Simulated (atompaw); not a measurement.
zinc (Zn): PAW (atompaw) pseudisation with PBEsol, scalar-relativistic reference atom.

Input for atompaw 4.2.0.5:

```
Zn 30
GGA-PBESOL scalarrelativistic loggrid 1500 logderivrange -11 5 401
4 4 3 0 0 0
4 1 0
0 0 0
c
c
v
v
c
v
v
v
2
1.30 1.00 0.95 1.00
n
n
y
4.4
n
custom rrkj gramschmidtortho sinc
3 0 troulliermartins
0.90
1.05
0.95
1.30
1.30
0.90
PWSCFOUT
UPFDX 0.0125d0 UPFXMIN -7.d0 UPFZMESH 30.d0
END
```

Command:

```bash
atompaw < Zn.input > Zn.log
```

Output (summary file):

```
[... start of the log left out ...]
   Valence                  :     -546.99808921355486

 PAW parameters:
       lmax =            2
         rc =    1.3049563869286900
        irc =         1009
   rc_shape =    1.0062783815938710
    rc_vloc =   0.95690745194267701
    rc_core =    1.0062783815938710
   Vloc: Norm-conserving Troullier-Martins with l= 3;e=   0.0000E+00
   Projector type: RRKJ pseudization + Gram-Schmidt ortho.
   Sinc^2 compensation charge shape zeroed at   1.0063E+00

 Number of basis functions     6
 No.   n  nodes  l      Energy         Cp coeff         Occ
  1    3    2    0   -0.9475672E+01  0.1000000E+01  0.2000000E+01
  2    4    3    0   -0.4408632E+00 -0.1718641E-01  0.2000000E+01
  3    3    1    1   -0.6119204E+01  0.1000000E+01  0.6000000E+01
  4    4    2    1   -0.7904266E-01 -0.4795908E+00  0.0000000E+00
  5    3    0    2   -0.7473960E+00  0.1000000E+01  0.1000000E+02
  6  999    1    2    0.4400000E+01  0.1297213E+01  0.0000000E+00

 Eigenvalues of overlap operator (in the basis of projectors):
    1       -3.13507460E+00
    2        2.04020387E-01
    3        2.71625266E+00
    4        4.96632445E+00
    5        1.41477778E+01
    6        2.41804867E+01

The overlap operator has at least one negative eigenvalue!
It might be not positive definite...
Program is stopping.
This probably means that your projectors are too similar
or that your PAW basis is incomplete.
Advice: try to change your input parameters (f.i. : reference energies).
```

The run stopped because the overlap operator built from these waves and projectors is not positive definite.

The run took about 13 s on one core of a shared server CPU.
